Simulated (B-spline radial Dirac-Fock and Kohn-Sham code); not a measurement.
## X-ray scattering factor of Ac⁷²⁺

System: Ac⁷²⁺ in the configuration [Ne] 3s2 3p5.

The computed values come from an atomic code on a B-spline grid: configuration-average Dirac-Fock orbitals. f₀ is the Fourier transform of the spherical electron density, S the Waller-Hartree incoherent function, and s = sin θ/λ. The electron scattering factor follows from the Mott-Bethe formula f_e = 0.023934 Å⁻¹·(Z − f₀)/s².

```
s (Å⁻¹)      f₀       S   f_e (Å)
      0  17.000   0.000         –
   0.04  16.998   0.003  1077.066
   0.05  16.996   0.004   689.335
   0.06  16.995   0.006   478.716
   0.08  16.990   0.011   269.293
    0.1  16.985   0.017   172.360
   0.13  16.975   0.029   102.003
   0.16  16.962   0.044    67.350
   0.21  16.934   0.076    39.111
   0.27  16.892   0.125    23.674
   0.35  16.819   0.208    14.103
   0.45  16.703   0.341     8.545
   0.58  16.511   0.558     5.157
   0.75  16.195   0.909     3.098
   0.96  15.714   1.432     1.903
   1.24  14.944   2.236     1.153
    1.6  13.807   3.362     0.703
   2.07  12.220   4.824     0.429
   2.67  10.295   6.482     0.264
   3.44   8.319   8.170     0.163
   4.44   6.666   9.769     0.100
   5.73   5.435  11.247     0.061
   7.39   4.256  12.679     0.037
```

f₀ starts at the number of electrons, 17, and has fallen to half at s ≈ 3.37 Å⁻¹. The sum of ⟨r²⟩ over the electrons is 0.2022 bohr². For an ion f_e diverges as s goes to zero, because of the net charge.
